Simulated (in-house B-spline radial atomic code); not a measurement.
Inner levels of seaborgium as electrons are removed. A shift is the extra binding of the orbital against the neutral atom ([Rn] 5f14 6d3/2(4) 7s2). The density at the nucleus is averaged over the nuclear charge. Computed with an all-electron radial atomic-structure program (B-spline basis): Dirac-Hartree-Fock, jj configuration that fills j = l - 1/2 first, finite nuclei.

For ions that NIST doesn't list, the configuration is carried over from the isoelectronic series.

A number in brackets counts the electrons of a j subshell.

```tsv
ion	configuration	shift of 4d3/2 (eV)	shift of 5p1/2 (eV)	shift of 2s1/2 (eV)	radius of 4d3/2 (bohr)	radius of 5p1/2 (bohr)	radius of 2s1/2 (bohr)	Σ<r²> (bohr²)	change of density at nucleus (bohr⁻³)
Sg10+	[Rn] 5f5/2(6) 5f7/2(4)	175.72	173.24	175.64	0.28121	0.52013	0.044691	29.839	1953.8
Sg11+	[Rn] 5f5/2(6) 5f7/2(3)	204.71	201.29	204.58	0.28115	0.51932	0.044691	28.416	2686.8
Sg12+	[Rn] 5f5/2(6) 5f7/2(2)	234.68	230.16	234.59	0.28109	0.51844	0.044692	27.089	3457.3
Sg13+	[Rn] 5f5/2(6) 5f7/2(1)	?	?	?	?	?	?	?	?
Sg14+	[Rn] 5f5/2(6)	?	?	?	?	?	?	?	?
Sg15+	[Rn] 5f5/2(5)	330.52	320.77	331.35	0.2808	0.51512	0.044693	23.58	6022.1
Sg16+	[Rn] 5f5/2(4)	364.44	351.97	365.98	0.28067	0.51372	0.044693	22.546	6973.5
Sg17+	[Xe] 4f14 5d10 5f5/2(6) 5f7/2(2) 6s2 6p1/2(1)	354.21	345.97	358.77	0.28089	0.51793	0.04469	18.675	4965.6
Sg18+	[Xe] 4f14 5d10 5f5/2(6) 5f7/2(2) 6s2	?	?	?	?	?	?	?	?
Sg19+	[Xe] 4f14 5d10 5f5/2(6) 5f7/2(1) 6s2	415.85	404.32	422.45	0.28073	0.51661	0.044689	16.533	4940.6
Sg20+	[Xe] 4f14 5d10 5f5/2(6) 6s2	451.31	437.77	458.62	0.28061	0.51541	0.04469	15.717	5819
Sg21+	[Xe] 4f14 5d10 5f5/2(5) 6s2	487.88	471.22	496.31	0.28045	0.51389	0.04469	14.953	6779.4
Sg22+	[Xe] 4f14 5d10 5f5/2(4) 6s2	525.25	505.26	534.95	0.28029	0.51233	0.044691	14.223	7774.7
Sg23+	[Xe] 4f14 5d10 5f5/2(3) 6s2	563.42	539.88	574.53	0.2801	0.51072	0.044691	13.524	8804.8
Sg24+	[Xe] 4f14 5d10 5f5/2(2) 6s2	602.38	575.07	615.02	0.27991	0.50908	0.044691	12.853	9869.7
```

Fill in the row of Sg13+.

shift of 4d3/2 (eV): 265.61; shift of 5p1/2 (eV): 259.82; shift of 2s1/2 (eV): 265.64; radius of 4d3/2 (bohr): 0.28101; radius of 5p1/2 (bohr): 0.51749; radius of 2s1/2 (bohr): 0.044692; Σ<r²> (bohr²): 25.844; change of density at nucleus (bohr⁻³): 4264.

Fill in the row of Sg14+.

shift of 4d3/2 (eV): 297.48; shift of 5p1/2 (eV): 290.23; shift of 2s1/2 (eV): 297.71; radius of 4d3/2 (bohr): 0.28092; radius of 5p1/2 (bohr): 0.51647; radius of 2s1/2 (bohr): 0.044692; Σ<r²> (bohr²): 24.672; change of density at nucleus (bohr⁻³): 5106.8.

Fill in the row of Sg18+.

shift of 4d3/2 (eV): 381.24; shift of 5p1/2 (eV): 371.53; shift of 2s1/2 (eV): 387.24; radius of 4d3/2 (bohr): 0.28083; radius of 5p1/2 (bohr): 0.51775; radius of 2s1/2 (bohr): 0.044689; Σ<r²> (bohr²): 17.39; change of density at nucleus (bohr⁻³): 4097.

Cost: 16 timed runs behind this took 0.87 to 2.5 s of wall time each (median 1.3 s), on one thread (processor not recorded).
